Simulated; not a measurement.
```yaml
crystal:
  periodic: [false, false, false]
  atoms:
    - {symbol: Cr, position_ang: [-0.354418, 0.746229, 0.433264]}
    - {symbol: Cr, position_ang: [0.078122, -0.739074, 0.736529]}
    - {symbol: Cr, position_ang: [-0.198831, -0.378542, -0.925036]}
    - {symbol: P, position_ang: [0.555980, 0.833177, -0.740940]}
    - {symbol: P, position_ang: [1.039550, 0.049931, 0.151589]}
    - {symbol: P, position_ang: [-1.148803, -0.588687, 0.212445]}
basis:
  gaussian: {orbitals: pcseg-2}
magnetization: {spin_polarized: true, initial_magnetization: 1}
hamiltonian: {xc: {name: revPBE0}}
scf: {omitted_lower_state_checks: [starts]}
```

```sh
$ dft run in.yaml --threads 4 --pin off --events-out ev --progress --plain --max-ram 8704MiB
```

Output, abridged:

```
Functional definition: revPBE0
2505 factors; their error is unknown
mean field evaluation 1: about -112779.1272 eV, gradient 2.9e2 eV
mean field evaluation 2: about -110125.5851 eV, gradient 8.7e2 eV
mean field evaluation 4: about -112989.6800 eV, gradient 8.0e1 eV
mean field evaluation 8: about -113006.3274 eV, gradient 3.0e1 eV
mean field evaluation 16: about -113008.3013 eV, gradient 2.4e-1 eV
mean field evaluation 32: about -113008.8701 eV, gradient 2.6e-5 eV
mean field -113008.87011494 eV, -4152.9993765607 hartree, gradient 5.6e-6 eV, S^2 1.258438; 0 other end points of the search recorded, 0 dependent functions left out
reference -113008.87014827 eV, -4152.9993777856 hartree; 59, 58 occupied and 211, 212 virtual orbitals, 2505 factors
Total energy: -113008.87014827 eV, -4152.9993777856 hartree
Checks for a lower state left out: starts
```

(1) What is wrong with this run?

Results:

(1) The geometry is squeezed to about two thirds of its size. Self-consistency was reached. The result belongs to that input, not to the species as meant. The charge 0 doublet is spin-contaminated (final ⟨S²⟩ up to 1.26, 0.75 for a pure state).

Run time: the run behind this (6 atoms in its input) took 70 s of wall time on 4 threads of Arm Neoverse V2. The host was shared, so the time is rough. The program was a development build.
